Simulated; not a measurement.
`CB[Te]C` and `CB[TeH]` differ in one atom or group.

PBE0-D4/def2-TZVP geometries, multiplicity 1. Each molecule was computed in one conformer, which needn't be the lowest.

Elements past krypton have def2 core potentials.

```
                                        property  `CB[Te]C`
size of the dipole moment (B3LYP/def2-TZVPP) / D       1.45
               LUMO energy (PBE/def2-TZVPP) / eV      -1.87
             LUMO energy (B3LYP/def2-TZVPP) / eV      -1.18
              HOMO energy (PBE0/def2-TZVPP) / eV      -6.51
             HOMO–LUMO gap (PBE/def2-TZVPP) / eV       3.70
         HOMO–LUMO gap (ωB97M-V/def2-TZVPP) / eV       9.40
```

(1) Give the same properties after the change, and the shifts. (Estimate.)

Answers

(1) The calculation gave: 
| property | `CB[TeH]` | shift |
| --- | --- | --- |
| size of the dipole moment (B3LYP/def2-TZVPP) / D | 0.74 | -0.71 |
| LUMO energy (PBE/def2-TZVPP) / eV | -2.08 | -0.21 |
| LUMO energy (B3LYP/def2-TZVPP) / eV | -1.36 | -0.18 |
| HOMO energy (PBE0/def2-TZVPP) / eV | -6.90 | -0.39 |
| HOMO–LUMO gap (PBE/def2-TZVPP) / eV | 3.87 | 0.17 |
| HOMO–LUMO gap (ωB97M-V/def2-TZVPP) / eV | 9.64 | 0.24 |

With PBE0 the HOMO falls by 0.39 eV and the LUMO falls by 0.19 eV, so the gap widens by about 0.20 eV. PBE moves the HOMO by -0.38 eV and ωB97M-V by -0.39 eV. Dipoles are sizes alone; their direction can turn.

B3LYP here is the variant with VWN-RPA as its local correlation; programs differ in this.

Spin–orbit coupling is left out; it splits and shifts lone-pair levels of the heavy atoms by tenths of an eV.

Positive LUMOs are unbound, so they and the gaps depend on the basis.

Wall times of runs on species here (8 to 11 atoms): PBE0-D4/def2-TZVPP single point (2 runs), 2.5 to 2.7 s each on 2 to 4 threads; B97M-V/def2-TZVPP single point, 6.5 s on 2 threads; wB97M-V/def2-TZVPP single point (2 runs), 9 to 11 s each on 2 to 4 threads; PBE0-D4/def2-TZVP relaxation (2 runs), 15 to 28 s each on 2 to 4 threads; PBE0-D4/def2-TZVP vibrational analysis, 81 s on 2 threads. They ran on Arm Neoverse V1 or Intel Xeon 6975P-C. The hosts were shared, so the times are rough. The program was a development build.
